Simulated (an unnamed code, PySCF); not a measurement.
Al(F)2(OH)(SH2) (AlF2H3OS), SMILES S.[OH][Al]([F])[F] (of its parts, which are bonded in the computed structure), neutral, multiplicity 1. Atoms are numbered in the order given.

```xyz
8

Al     0.4626     0.2729    -0.3176
F      0.0303     1.6544     0.5162
F      1.9162    -0.4107     0.1212
O     -0.1373     0.0512    -1.9032
H      0.3742     0.1792    -2.7027
S     -1.3163    -1.1674     0.6458
H     -1.9698    -0.0901     1.1385
H     -1.9090    -1.0826    -0.5697
```
Charge 0, spin multiplicity 1.

Geometry optimised at PBE0-D3(BJ)/def2-SVP. The structure was generated by enumeration; whether it is a known compound was not checked. Other conformers were not sampled.

Two levels are set side by side: PBE-D3(BJ)/def2-SVP (unnamed code) and PBE0-D3(BJ)/def2-SVP (unnamed code). Each level has its own optimised geometry; the coordinates shown are those of the second. Frequencies come from the Hessian of PySCF at each geometry. Differences are taken from unrounded values.

```tsv
quantity	PBE0-D3(BJ)
mean bond length (Å)	1.599
bond Al1–F2 (Å)	1.671
bond Al1–F3 (Å)	1.665
bond Al1–O4 (Å)	1.710
bond Al1–S6 (Å)	2.483
bond O4–H5 (Å)	0.958
bond S6–H7 (Å)	1.353
bond S6–H8 (Å)	1.355
highest harmonic wavenumber (cm⁻¹)	3990
mean harmonic wavenumber (cm⁻¹)	900
zero-point energy (kcal/mol)	23.15
```

**Question.** What does PBE-D3(BJ) give, and how far is it from PBE0-D3(BJ)? (Estimate from the structure and the level; the computed values follow.)

**Answer.** 
| quantity | PBE-D3(BJ) | PBE-D3(BJ) minus PBE0-D3(BJ) |
|---|---|---|
| mean bond length (Å) | 1.615 | 0.016 |
| bond Al1–F2 (Å) | 1.683 | 0.013 |
| bond Al1–F3 (Å) | 1.679 | 0.014 |
| bond Al1–O4 (Å) | 1.734 | 0.024 |
| bond Al1–S6 (Å) | 2.501 | 0.018 |
| bond O4–H5 (Å) | 0.969 | 0.012 |
| bond S6–H7 (Å) | 1.365 | 0.012 |
| bond S6–H8 (Å) | 1.373 | 0.018 |
| highest harmonic wavenumber (cm⁻¹) | 3817 | -174 |
| mean harmonic wavenumber (cm⁻¹) | 866 | -34 |
| zero-point energy (kcal/mol) | 22.28 | -0.87 |

Exact exchange shortens and stiffens bonds; PBE has none. Differences between two approximate levels are no errors against the true value.
